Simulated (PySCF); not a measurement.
Two-component Hartree-Fock for Th⁵⁸⁺ (thorium, charge +58)

Start: [Ar] 3d10 4s2 4p2; 4p1/2 filled at m_j = -1/2, +1/2. Calculated with PySCF 2.14 in an uncontracted even-tempered set (16 s from 9.9 bohr⁻², ratio 2.8; 14 p from 13 bohr⁻², ratio 2.8; 8 d from 23 bohr⁻², ratio 2.8; 4 f from 53 bohr⁻², ratio 3): generalised Hartree-Fock with the X2C-1e Hamiltonian and a Gaussian nucleus; one run each with spin-orbit coupling (SO) switched off, then screened by Boettger's factors.

```json
{"spinor shell": "1s1/2", "electrons": "2", "ε, spin-free (eV)": "-113770.3", "ε, screened SO (eV)": "-113691.4", "weight of nominal j (screened SO)": "1.000", "rms radius, screened SO (bohr)": "0.0158"}
{"spinor shell": "2s1/2", "electrons": "2", "ε, spin-free (eV)": "-24018.0", "ε, screened SO (eV)": "-23989.0", "weight of nominal j (screened SO)": "1.000", "rms radius, screened SO (bohr)": "0.0638"}
{"spinor shell": "2p1/2", "electrons": "2", "ε, spin-free (eV)": "-20702.7", "ε, screened SO (eV)": "-23230.9", "weight of nominal j (screened SO)": "1.000", "rms radius, screened SO (bohr)": "0.0535"}
{"spinor shell": "2p3/2", "electrons": "4", "ε, spin-free (eV)": "-20702.7", "ε, screened SO (eV)": "-19777.0", "weight of nominal j (screened SO)": "1.000", "rms radius, screened SO (bohr)": "0.0628"}
{"spinor shell": "3s1/2", "electrons": "2", "ε, spin-free (eV)": "-8454.4", "ε, screened SO (eV)": "-8441.5", "weight of nominal j (screened SO)": "1.000", "rms radius, screened SO (bohr)": "0.161"}
{"spinor shell": "3p1/2", "electrons": "2", "ε, spin-free (eV)": "-7505.7", "ε, screened SO (eV)": "-8112.3", "weight of nominal j (screened SO)": "1.000", "rms radius, screened SO (bohr)": "0.153"}
{"spinor shell": "3p3/2", "electrons": "4", "ε, spin-free (eV)": "-7505.7", "ε, screened SO (eV)": "-7271.5", "weight of nominal j (screened SO)": "1.000", "rms radius, screened SO (bohr)": "0.170"}
{"spinor shell": "3d3/2", "electrons": "4", "ε, spin-free (eV)": "-6670.5", "ε, screened SO (eV)": "-6766.9", "weight of nominal j (screened SO)": "1.000", "rms radius, screened SO (bohr)": "0.146"}
{"spinor shell": "3d5/2", "electrons": "6", "ε, spin-free (eV)": "-6670.5", "ε, screened SO (eV)": "-6592.5", "weight of nominal j (screened SO)": "1.000", "rms radius, screened SO (bohr)": "0.151"}
{"spinor shell": "4s1/2", "electrons": "2", "ε, spin-free (eV)": "-4062.4", "ε, screened SO (eV)": "-4058.0", "weight of nominal j (screened SO)": "1.000", "rms radius, screened SO (bohr)": "0.334"}
{"spinor shell": "4p1/2", "electrons": "2", "ε, spin-free (eV)": "-3743.1", "ε, screened SO (eV)": "-3933.5", "weight of nominal j (screened SO)": "1.000", "rms radius, screened SO (bohr)": "0.322"}
```

```tsv
quantity	spin-free	screened SO
E (hartree)	-23669.58056	-23752.91678
M_J	0	0
⟨J²⟩	2.000	0.000
⟨L²⟩	2.000	1.431
⟨S²⟩	2.000	1.431
```

Breit and QED terms are absent; they matter most for the inner s and p1/2 levels.

Densities and radii are taken from the X2C orbitals without a picture-change correction, which distorts them close to the nucleus.

Without spin-orbit coupling the j labels of p, d and f shells carry no meaning; the spin-free column gives the mean over the occupied spinors of each nl shell.

Run times: of two timed runs behind this, the shorter took 7.8 s of wall time and the longer 16 s, on one thread of Arm Neoverse V1. The hosts were shared with other jobs, which can slow a run. Work shared with other runs, such as the integrals, isn't counted.
